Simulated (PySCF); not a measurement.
Compound: C7H8S.
Atom-mapped SMILES: `[CH:1]#[C:2][C:3]1([CH:4]=[CH2:5])[CH2:6][S:7][CH2:8]1`

Definitions: NICS(0) = −σiso at the ring centroid; NICS(1) = −σiso and NICS(1)zz = −σzz at ±1 Å along the ring normal z. Level: GIAO PBE0/pcSseg-1 (PySCF, non-relativistic, gas phase) on the GFN2-xTB geometry, one conformer.

Ring bond lengths (Å), with Mayer bond orders in brackets: C3–C6 1.542 (0.99), C6–S7 1.829 (1.01), S7–C8 1.829 (1.01), C8–C3 1.543 (0.98).

Q: What do the NICS probes read (ppm)?

A: 
```
       ring                                             type  NICS(0)  NICS(1), two faces  NICS(1)zz, two faces  rms pucker (Å)  centre to ring atoms, mean (Å)
C3–C6–S7–C8  4-membered ring with S; formal bonds all single     -1.7           1.2 / 0.6             8.8 / 6.9            0.06                            1.19
```

Q: What do they say, and how far can they be read as aromaticity?

A: 
- C3–C6–S7–C8: mean NICS(1)zz 7.8 ppm, deshielded. C3, C6, C8 have four or more neighbours, and the NICS criterion for π rings isn't applied.

Q: At the second NICS(1) probe listed for ring C3–C6–S7–C8, 1 Å off the ring, what do the in-plane components average?

A: The isotropic value is a third of the trace: (3 × 0.6 − (6.9))/2 = -2.6 ppm.

Q: What are the shieldings of the ring atoms and their hydrogens in the same run (means over atoms taken as equivalent)?

A: 
| atoms | environment | σ isotropic (ppm) | principal values of the symmetric part, first atom (ppm) |
| --- | --- | --- | --- |
| C3 | allylic carbon | 147.1 | 136.6, 149.6, 155.0 |
| C6 (×2) | sp3 carbon bound to sulfur | 144.8 | 124.7, 135.8, 173.0 |
| S7 | sulfide sulfur | 573.3 | 343.5, 445.7, 930.7 |
| H on C6 (×2) | methylene hydrogen | 28.01 | 24.1, 27.5, 32.1 |
| H on C6 (×2) | methylene hydrogen | 28.29 | 25.5, 26.3, 32.8 |

The values belong to the conformer `[CH:1]#[C:2][C:3]1([CH:4]=[CH2:5])[CH2:6][S:7][CH2:8]1`: C2–C3–C4–C5 -93°.

Run time: the PBE0/pcSseg-1 NMR shielding run behind this (16 atoms in its input) needed 27 s (wall time) on one thread (processor not recorded).
